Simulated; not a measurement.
Results of a calculation; reference values are marked as such.
Cn I, 112 electrons, occupied as [Hg] 5f14 6p5.75 6d10 7s2 7p0.25 (fractional occupations, a model configuration).

Code: a radial shooting solver on a logarithmic mesh with Libxc functionals. Model: Dirac Kohn-Sham, B86b exchange with PBE correlation, spin-unpolarised, spherical densities, finite nucleus; open shells fill j = l - 1/2 first; Fermi nuclear charge, rms radius 6.07 fm (estimated from 0.836 A^(1/3) + 0.57 fm).

Energy parts (hartree):
| part | energy |
|---|---|
| total | -47358.1699 |
| kinetic | 67582.3159 |
| electron-nucleus | -131136.1058 |
| Hartree | 16901.4665 |
| exchange-correlation | -705.8465 |

Orbitals (lengths in bohr, moments of r in powers of bohr):
[
 {"orbital": "1s1/2", "occ.": "2", "eigenvalue (hartree)": "-7031.969", "<r>": "0.009825", "small-component weight": "2.06e-01"},
 {"orbital": "2s1/2", "occ.": "2", "eigenvalue (hartree)": "-1428.324", "<r>": "0.04027", "small-component weight": "5.08e-02"},
 {"orbital": "2p1/2", "occ.": "2", "eigenvalue (hartree)": "-1393.026", "<r>": "0.03121", "small-component weight": "5.16e-02"},
 {"orbital": "2p3/2", "occ.": "4", "eigenvalue (hartree)": "-994.5825", "<r>": "0.04461", "small-component weight": "3.89e-02"},
 {"orbital": "3s1/2", "occ.": "2", "eigenvalue (hartree)": "-382.3316", "<r>": "0.1068", "small-component weight": "1.79e-02"},
 {"orbital": "3p1/2", "occ.": "2", "eigenvalue (hartree)": "-364.6736", "<r>": "0.09861", "small-component weight": "1.80e-02"},
 {"orbital": "3p3/2", "occ.": "4", "eigenvalue (hartree)": "-268.4035", "<r>": "0.1225", "small-component weight": "1.42e-02"},
 {"orbital": "3d3/2", "occ.": "4", "eigenvalue (hartree)": "-240.3238", "<r>": "0.1044", "small-component weight": "1.41e-02"},
 {"orbital": "3d5/2", "occ.": "6", "eigenvalue (hartree)": "-223.8714", "<r>": "0.1109", "small-component weight": "1.33e-02"},
 {"orbital": "4s1/2", "occ.": "2", "eigenvalue (hartree)": "-108.9411", "<r>": "0.2292", "small-component weight": "6.96e-03"},
 {"orbital": "4p1/2", "occ.": "2", "eigenvalue (hartree)": "-100.2272", "<r>": "0.2245", "small-component weight": "6.89e-03"},
 {"orbital": "4p3/2", "occ.": "4", "eigenvalue (hartree)": "-72.82638", "<r>": "0.2681", "small-component weight": "5.44e-03"},
 {"orbital": "4d3/2", "occ.": "4", "eigenvalue (hartree)": "-59.18131", "<r>": "0.2595", "small-component weight": "5.21e-03"},
 {"orbital": "4d5/2", "occ.": "6", "eigenvalue (hartree)": "-54.75465", "<r>": "0.2710", "small-component weight": "4.91e-03"},
 {"orbital": "4f5/2", "occ.": "6", "eigenvalue (hartree)": "-36.84923", "<r>": "0.2503", "small-component weight": "4.55e-03"},
 {"orbital": "4f7/2", "occ.": "8", "eigenvalue (hartree)": "-35.54798", "<r>": "0.2557", "small-component weight": "4.43e-03"},
 {"orbital": "5s1/2", "occ.": "2", "eigenvalue (hartree)": "-28.07476", "<r>": "0.4539", "small-component weight": "2.63e-03"},
 {"orbital": "5p1/2", "occ.": "2", "eigenvalue (hartree)": "-24.17046", "<r>": "0.4610", "small-component weight": "2.52e-03"},
 {"orbital": "5p3/2", "occ.": "4", "eigenvalue (hartree)": "-16.34609", "<r>": "0.5466", "small-component weight": "1.93e-03"},
 {"orbital": "5d3/2", "occ.": "4", "eigenvalue (hartree)": "-10.63591", "<r>": "0.5783", "small-component weight": "1.69e-03"},
 {"orbital": "5d5/2", "occ.": "6", "eigenvalue (hartree)": "-9.52797", "<r>": "0.6039", "small-component weight": "1.57e-03"},
 {"orbital": "6s1/2", "occ.": "2", "eigenvalue (hartree)": "-4.98486", "<r>": "0.9302", "small-component weight": "7.78e-04"},
 {"orbital": "6p1/2", "occ.": "2", "eigenvalue (hartree)": "-3.58176", "<r>": "0.9931", "small-component weight": "6.83e-04"},
 {"orbital": "5f5/2", "occ.": "6", "eigenvalue (hartree)": "-2.80907", "<r>": "0.7026", "small-component weight": "1.14e-03"},
 {"orbital": "5f7/2", "occ.": "8", "eigenvalue (hartree)": "-2.57683", "<r>": "0.7196", "small-component weight": "1.10e-03"},
 {"orbital": "6p3/2", "occ.": "3.75", "eigenvalue (hartree)": "-1.96680", "<r>": "1.230", "small-component weight": "4.51e-04"},
 {"orbital": "6d3/2", "occ.": "4", "eigenvalue (hartree)": "-0.40248", "<r>": "1.650", "small-component weight": "2.50e-04"},
 {"orbital": "7s1/2", "occ.": "2", "eigenvalue (hartree)": "-0.35950", "<r>": "2.438", "small-component weight": "1.09e-04"},
 {"orbital": "6d5/2", "occ.": "6", "eigenvalue (hartree)": "-0.28322", "<r>": "1.802", "small-component weight": "2.10e-04"},
 {"orbital": "7p1/2", "occ.": "0.25", "eigenvalue (hartree)": "-0.11039", "<r>": "3.272", "small-component weight": "5.73e-05"},
 {"orbital": "7p3/2", "occ.": "0", "eigenvalue (hartree)": "-0.02744", "<r>": "5.265", "small-component weight": "1.95e-05"}
]

The highest occupied level is 7p1/2 at -3.004 eV. The density falls to 0.001 e/bohr^3 at r = 4.35 bohr. Summed over all electrons, <r^2> = 80.01 bohr^2, which gives a Langevin (diamagnetic) susceptibility term of -63.4 x 10^-6 cm^3/mol. The electron density at the nucleus is 3.5e+07 e/bohr^3.

The run behind this took 0.3 s on one thread (processor not recorded).
